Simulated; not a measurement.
Reactions of Cl2GaHS, SMILES `[SH][Ga]([Cl])[Cl]`.

Isolated molecules relaxed with PBE0-D4/def2-TZVP; ΔE leaves out vibrations. CCSD(T)/CBS adds triple-zeta CCSD(T) − MP2 to the extrapolated MP2 energy (def2 sets, frozen cores). This one scheme is used for every species. DFT in def2-TZVPP. B3LYP here is the variant with VWN-RPA as its local correlation; programs differ in this. Elements past krypton have def2 core potentials. For Br, Ga, Ge, I, In outer-core shells are correlated without core-valence functions, which leaves a few kJ/mol of doubt a bond. Scalar relativity is left out up to krypton. Each species was taken in one conformer, which may not be the lowest.

```csv
reaction,ωB97M-V (kcal/mol),B3LYP-D4 (kcal/mol),r2SCAN-D4 (kcal/mol)
`[SH][Ga]([Cl])[Cl]` + `C[O][Ge][O]C` → `C[O][Ga]([Cl])[Cl]` + `C[O][Ge][SH]`,10.2,8.9,9.1
`[SH][Ga]([Cl])[Cl]` + `CC(C)N` → `CC(C)[NH][Ga]([Cl])[Cl]` + H₂S,10.6,10.1,11.2
`[SH][Ga]([Cl])[Cl]` + HBr → `[Cl][Ga]([Cl])[Br]` + H₂S,-7.1,-6.9,-6.6
`[SH][Ga]([Cl])[Cl]` + CH₃SH → `C[S][Ga]([Cl])[Cl]` + H₂S,0.3,-0.4,0.0
`[SH][Ga]([Cl])[Cl]` + `O[Si@H](Cl)[Si@@H](O)F` → `[OH][Ga]([SH])[Cl]` + `O[SiH](F)[SiH](Cl)Cl`,13.6,13.8,13.3
`[SH][Ga]([Cl])[Cl]` + `[SiH3]I` → `[SH][GaH][Cl]` + `Cl[SiH2]I`,3.7,4.4,4.1
`[SH][Ga]([Cl])[Cl]` + `CC(C)[NH][GaH][F]` → `CC(C)[NH][Ga]([Cl])[Cl]` + `[F][GaH][SH]`,-0.9,-0.8,-0.8
`[SH][Ga]([Cl])[Cl]` + CH₃NH₂ → `C[NH][Ga]([Cl])[Cl]` + H₂S,10.8,10.7,11.4
`[SH][Ga]([Cl])[Cl]` + `CS[SiH](O)S` → `C[S][Ga]([Cl])[Cl]` + `O[SiH](S)S`,1.0,0.6,0.8
`[SH][Ga]([Cl])[Cl]` + `C[N](C)[In]([Cl])[Cl]` → `C[N](C)[Ga]([Cl])[Cl]` + `[SH][In]([Cl])[Cl]`,-8.7,-9.0,-8.8
```

**Question.** Give the CCSD(T)/CBS values in the same order. (Estimate.)

**Answer.** The calculation gave: 9.5, 9.1, -6.7, -0.4, 13.0, 4.0, -0.9, 9.6, 0.6, -8.3 kcal/mol.

Largest T1 diagnostic: 0.015, for `C[O][Ge][SH]`.

Wall times of runs on species here (2 to 15 atoms): PBE0-D4/def2-TZVPP single point (26 runs), 0.25 to 13 s each on 2 to 4 threads, plus one NVIDIA H100 GPU for 3 of the runs; PBE0-D4/def2-TZVP vibrational analysis (22 runs), 2.9 s to 4.8 min each on 2 to 4 threads, plus one NVIDIA H100 GPU for 2 of the runs. They ran on various AMD EPYC, Arm Neoverse and Intel Xeon processors (where recorded). Some hosts and some GPUs were shared with other jobs. The program was a development build.
